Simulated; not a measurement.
Compare A (`[OH][AlH][CH2][GeH3]`) with its isomer B (`C[O][AlH][GeH3]`).

Calculated with an electronic-structure code (gas phase, PBE0-D4/def2-TZVP geometries, no zero-point term in ΔE). CCSD(T)/CBS is the MP2 limit (def2-TZVPP, def2-QZVPP) plus CCSD(T) − MP2 in def2-TZVPP, frozen cores. DFT in def2-TZVPP. B3LYP here is the variant with VWN-RPA as its local correlation; programs differ in this. For Ge outer-core shells are correlated without core-valence functions, which leaves a few kJ/mol of doubt a bond. Scalar relativity is left out up to krypton. Each species was taken in one conformer, which may not be the lowest.

(1) Which isomer does CCSD(T)/CBS put lower? Give the gap. (Estimate.)

(2) Give E(B) − E(A) in kcal/mol with B2PLYP, PBE-D4, CCSD/def2-TZVPP, ωB97M-V, CCSD(T)/def2-TZVPP, B3LYP, HF/def2-TZVPP. (An estimate is asked.)

Largest T1 diagnostic: 0.013.

Results:

(1) The calculation gave: A, by 17.5 kcal/mol.

(2) The program gave: B2PLYP 15.7, PBE-D4 13.4, CCSD/def2-TZVPP 16.6, ωB97M-V 16.7, CCSD(T)/def2-TZVPP 17.0, B3LYP 13.4, HF/def2-TZVPP 13.7. None reverses the order clearly.

From PBE to PBE0 (25 % exact exchange), in def2-TZVPP and without D4, E(B) − E(A) moves by +1.1 kcal/mol. In def2-TZVPP, CCSD(T) changes the Hartree–Fock value by +3.3 kcal/mol (the triples alone add +0.4 kcal/mol) and MP2 changes it by +6.4 kcal/mol.

Wall-clock times of runs on species here (11 atoms): PBE-D4/def2-TZVPP single point (2 runs), 2.5 to 2.7 s each; B97M-V/def2-TZVPP single point, 9 s; PBE0-D4/def2-TZVP relaxation (2 runs), 95 s to 2.3 min each; CCSD(T)/def2-TZVPP single point (2 runs), 2.7 to 3.1 min each. They ran on 4 threads of Arm Neoverse V1 or Arm Neoverse V2. The hosts were shared with other jobs. The program was a development build.
